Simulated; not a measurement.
The numbers below are computed, except where a source is named.
Q: Isoelectronic series with 44 electrons, each ion in its NIST ground configuration. Level of theory: scalar-relativistic Kohn-Sham, r2SCAN, spin-unpolarised, spherical densities, finite nucleus; meta-GGA in the generalised Kohn-Sham scheme; Fermi nuclear charge, rms radius of each element as measured or else 0.836 A^(1/3) + 0.57 fm (a radial shooting solver on a logarithmic mesh with Libxc functionals). Total energies (hartree) and mean radii <r> (bohr):

ion,configuration,E (hartree),4d,4p,4s
Ru,[Kr] 4d7 5s1,-4531.29611,1.694,1.132,1.023
Pd2+,[Kr] 4d8,-5045.39307,1.365,1.036,0.9459
Cd4+,[Kr] 4d8,-5590.94109,1.148,0.9449,0.8737
Sn6+,[Kr] 4d8,-6168.08396,1.005,0.8674,0.8101
Te8+,[Kr] 4d8,-6777.05749,0.8992,0.8013,0.7543
Xe10+,[Kr] 4d8,-7418.17081,0.8169,0.7447,0.7052
Ba12+,[Kr] 4d8,-8091.7662,0.7500,0.6955,0.6618
Ce14+,[Kr] 4d8,-8798.2302,0.6943,0.6525,0.6232
Sm18+,[Kr] 4d8,-10311.4402,0.6060,0.5807,0.5575
Gd20+,[Kr] 4d8,-11119.1413,0.5702,0.5505,0.5293
Dy22+,[Kr] 4d8,-11961.5936,0.5386,0.5232,0.5036
Er24+,[Kr] 4d8,-12839.3725,0.5105,0.4984,0.4802
Yb26+,[Kr] 4d8,-13753.0565,0.4852,0.4758,0.4586
Hf28+,[Kr] 4d8,-14703.3175,0.4624,0.4552,0.4387
W30+,[Kr] 4d8,-15690.8537,0.4417,0.4361,0.4203
Os32+,[Kr] 4d8,-16716.3755,0.4228,0.4186,0.4033
Pt34+,[Kr] 4d8,-17780.7376,0.4054,0.4024,0.3873
Hg36+,[Kr] 4d8,-18884.7439,0.3895,0.3873,0.3724
Pb38+,[Kr] 4d8,-20029.3439,0.3747,0.3732,0.3585
Po40+,[Kr] 4d8,-21215.4807,0.3610,0.3601,0.3454
Rn42+,[Kr] 4d8,-22444.0922,0.3483,0.3478,0.3330
Ra44+,[Kr] 4d8,-23716.7269,0.3365,0.3363,0.3213

Estimate the row of Nd16+ ([Kr] 4d8).

A: E (hartree) -9537.9810; 4d 0.6469; 4p 0.6145; 4s 0.5886.

Cost: 23 timed runs behind this needed 0.11 to 0.14 s of wall time each (median 0.12 s), on one thread (processor not recorded).
